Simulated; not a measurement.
The numbers below are computed, except where a source is named.
All-electron atom: Rh in [Ar] 3d10 4s2 4p5 4d8 5s1 5p1 (not the ground configuration). Level of theory: Dirac Kohn-Sham, exchange-only PBE, spin-unpolarised, spherical densities, finite nucleus; open shells fill j = l - 1/2 first; Fermi nuclear charge, rms radius 4.4945 fm (a radial shooting solver on a logarithmic mesh with Libxc functionals).

Unscreened Slater integrals over Kohn-Sham orbitals (eV). Large and small components are both included. Empty in this configuration: 5p3/2.

integral,value
"F0(5p1/2,5p1/2)",5.5133
"F0(5p1/2,5s1/2)",6.4450
"G1(5p1/2,5s1/2)",3.7848
"F0(5p1/2,4d5/2)",7.2381
"G3(5p1/2,4d5/2)",0.59154
"F0(5p1/2,4d3/2)",7.2461
"G1(5p1/2,4d3/2)",0.74425
"F0(5p1/2,5p3/2)",5.3812
"G2(5p1/2,5p3/2)",2.6891
"F0(5s1/2,5s1/2)",8.0706
"F0(5s1/2,4d5/2)",9.9446
"G2(5s1/2,4d5/2)",1.7236
"F0(5s1/2,4d3/2)",9.9647
"G2(5s1/2,4d3/2)",1.6713
"F0(5s1/2,5p3/2)",6.2352
"G1(5s1/2,5p3/2)",3.5004
"F0(4d5/2,4d5/2)",16.766
"F2(4d5/2,4d5/2)",8.2386
"F4(4d5/2,4d5/2)",5.3467
"F0(4d5/2,4d3/2)",16.875
"F2(4d5/2,4d3/2)",8.2951
"G2(4d5/2,4d3/2)",8.2914
"G4(4d5/2,4d3/2)",5.3829
"F0(4d5/2,5p3/2)",6.9341
"F2(4d5/2,5p3/2)",1.5665
"G1(4d5/2,5p3/2)",0.66157
"G3(4d5/2,5p3/2)",0.51134
"F0(4d3/2,4d3/2)",16.985
"F2(4d3/2,4d3/2)",8.3541
"F0(4d3/2,5p3/2)",6.9411
"F2(4d3/2,5p3/2)",1.5434
"G1(4d3/2,5p3/2)",0.63180
"G3(4d3/2,5p3/2)",0.49306
"F0(5p3/2,5p3/2)",5.2583
"F2(5p3/2,5p3/2)",2.6313

Time and hardware: the run behind this took 0.17 s on one thread (processor not recorded).
